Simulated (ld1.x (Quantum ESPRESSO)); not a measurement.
## Pseudopotential generation for Re (Z = 75): PAW, LDA (PZ), scalar-relativistic.

- Element: Re (Z = 75)
- Generator: ld1.x (Quantum ESPRESSO) 7.5
- Type: PAW
- Functional: LDA (PZ)
- Relativity: scalar-relativistic
- Frozen core: [Kr] 4d10 4f14
- Valence charge: 15
- Reference configuration: 5s2 5p6 5d5.5 6s1.5 6p0
- Partial waves: 5s (bound): rcut 1.35, rcutus 1.75 bohr; 6s (bound): rcut 1.35, rcutus 1.75 bohr; 5p (bound): rcut 1.60, rcutus 1.70 bohr; 6p (bound, empty): rcut 1.60, rcutus 1.70 bohr; 5d (bound): rcut 1.90, rcutus 2.15 bohr; 5d channel at 0.7 Ry: rcut 1.90, rcutus 2.15 bohr
- Local potential: all-electron potential smoothed inside 2.00 bohr (lloc = -2)
- Core correction: Bessel-smoothed model core inside 1.65 bohr
- Augmentation charge: BESSEL, radius 1.05 bohr

All-electron outer shells of the reference configuration (LDA (PZ), scalar-relativistic, ld1.x):

```tsv
shell	level (eV)	outermost node (bohr)	outermost maximum (bohr)
4d	-254.04	0.21	0.44
5s	-84.40	0.52	0.93
5p	-46.17	0.56	1.06
4f	-41.46	–	0.41
6s	-5.84	1.24	2.57
5d	-4.86	0.62	1.43
6p	-1.30	1.49	3.70
```

Does this generation succeed?

No. ld1.x (Quantum ESPRESSO) 7.5 stopped with "new_paw_hamiltonian: negative rho": the spherical valence density built from the smooth waves and the augmentation charge turned negative at some radius.

The run behind this lasted 0.17 s of wall time on one thread (processor not recorded).
